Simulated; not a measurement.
Species: Pd I. Configuration: [Ar] 3d10 4s2 4p5 4d10 5p1 (not the ground configuration).

All-electron calculation, Dirac Kohn-Sham, BLYP, spin-unpolarised, spherical densities, finite nucleus; open shells fill j = l - 1/2 first; Fermi nuclear charge, rms radius 4.5318 fm. Program: a radial shooting solver on a logarithmic mesh with Libxc functionals.

Energy parts (eV):
total: -137295.459
kinetic: 143408.242
electron-nucleus: -332502.429
Hartree: 55729.172
exchange-correlation: -3930.443

Orbitals (lengths in bohr, moments of r in powers of bohr; r(max) is where P^2 peaks):
orbital	occ.	eigenvalue (eV)	r(max)
1s1/2	2	-24164.47	0.02065
2s1/2	2	-3533.524	0.1169
2p1/2	2	-3278.671	0.09048
2p3/2	4	-3119.149	0.09465
3s1/2	2	-642.8554	0.3420
3p1/2	2	-542.2133	0.3284
3p3/2	4	-514.4124	0.3382
3d3/2	4	-336.0099	0.2806
3d5/2	6	-330.4657	0.2834
4s1/2	2	-91.6099	0.8494
4p1/2	2	-60.3534	0.8898
4p3/2	3	-55.8121	0.9145
4d3/2	4	-9.2788	1.072
4d5/2	6	-8.7833	1.083
5p1/2	1	-1.7185	3.438
5p3/2	0	-1.5725	3.601

The highest occupied level is 5p1/2 at -1.718 eV. The electron density at the nucleus is 1.328e+05 e/bohr^3. Summed over all electrons, <r^2> = 62.67 bohr^2, which gives a Langevin (diamagnetic) susceptibility term of -49.6 x 10^-6 cm^3/mol.

Run time: the run behind this took 0.18 s on one thread (processor not recorded).
